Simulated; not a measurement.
InCl2Me (CH3Cl2In). Total charge 0; singlet. Geometry r2SCAN-D4/def2-SVP, basis def2-TZVP.

```xyz
7

In    0.166    0.919    0.348
Cl    1.587    2.489   -0.678
Cl   -0.830    1.807    2.285
C    -0.183   -1.061   -0.392
H    -0.978   -1.005   -1.148
H    -0.501   -1.708    0.437
H     0.739   -1.442   -0.852
```

| run | HOMO (eV) | LUMO (eV) |
| --- | --- | --- |
| A | -8.04 | -2.15 |
| B | -10.70 | -0.02 |
| C | -7.24 | -2.69 |
| D | -8.53 | -1.82 |
| E | -8.14 | -2.19 |
| F | -7.56 | -2.46 |

In the def2 sets In takes a core potential; there is no spin–orbit coupling. HSE06 is defined as in plane-wave codes, on full-range PBE exchange.

Problem. The runs used HSE06, PBE, PBE0, r2SCAN, r2SCANh, ωB97M-V. Estimate which is which.

Solution. A r2SCANh (10 % exact exchange); B ωB97M-V (range-separated); C PBE (0 % exact exchange); D PBE0 (25 % exact exchange); E HSE06 (range-separated); F r2SCAN (0 % exact exchange). Exact exchange lowers occupied and raises empty levels; among semilocal functionals meta-GGAs tend to open the gap a little, and such runs are hard to tell apart. The gap grows from 4.55 eV (PBE) to 10.68 eV (ωB97M-V).

Timing: 6 timed runs behind this (inputs of 7 atoms) took 1.5 to 5.5 s of wall time each (median 2.3 s), on 4 threads of Arm Neoverse V2. Among them: r2SCAN-D4/def2-TZVP single point, 2.8 s; wB97M-V/def2-TZVP single point, 5.5 s. The times give a sense of scale, and aren't a controlled comparison. The hosts were shared with other jobs. The program was a development build.
